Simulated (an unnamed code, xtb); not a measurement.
PBE against PBE0 for GeH3O3 (SMILES [OH][Ge]([OH])[OH]), multiplicity 2. Each level is taken at its own relaxed geometries (xtb for GFN2-xTB; the unnamed code for the rest; where no basis is named, def2-TZVP; DFT functionals carry a dispersion term only where D3 is named).

The structure compared is the lowest at PBE0 among those that both levels reach and that pass the checks made (modes over 15 cm⁻¹, clear bonding, no singlet with degenerate open orbitals and, where defined, T1 under 0.022 for singlets or 0.03 for open shells and <S²> within 0.1 of the pure value). Its geometry at PBE0:

```xyz
7

O     -0.8206    -1.1180    -0.8994
Ge    -0.2151    -0.1407     0.4568
O     -0.5519     1.5576     0.0526
O      1.5534    -0.3232     0.4680
H     -1.7294    -0.9053    -1.1315
H     -0.0661     2.1735     0.6091
H      1.8300    -1.2440     0.4445
```
Charge 0, spin multiplicity 2.

| quantity | GFN2-xTB | PBE | PBE0 | PBE − PBE0 |
|---|---|---|---|---|
| mean O–Ge bond (Å) | 1.799 | 1.809 | 1.778 | +0.031 |
| mean O–H bond (Å) | 0.955 | 0.974 | 0.962 | +0.013 |
| highest mode (cm⁻¹) | 3654 | 3703 | 3878 | -174 |
| harmonic zero-point energy (kcal/mol) | 22.74 | 23.91 | 24.94 | -1.02 |

The ab initio and DFT runs are unrestricted. Only some starts were tried; other isomers or loose complexes may lie lower. Modes are matched by rank, not by symmetry. 

PBE0 is itself an approximate functional, so these are differences between two approximations. Differences are taken before rounding.
Like structures have the same bonds, angles within 12° and torsions within 30°; open shells and d-metal species must also agree within 0.045 Å and 12 % in the top mode, and such a diatomic may not be both longer by over 0.015 Å and stiffer by over 3 % at one level, to screen out the grossest mismatches of electronic state.
GFN2-xTB: This xTB method has no spin polarisation; the multiplicity only sets the occupations.
Bonds are judged by distance (1.2 times the sum of covalent radii, 1.32 for bridging hydrogen, 1.5 where pieces are held stiffly; atoms across a flat four-ring of two O, N, S or halogen bridges, and doubly bridged s-block atoms, are not joined).
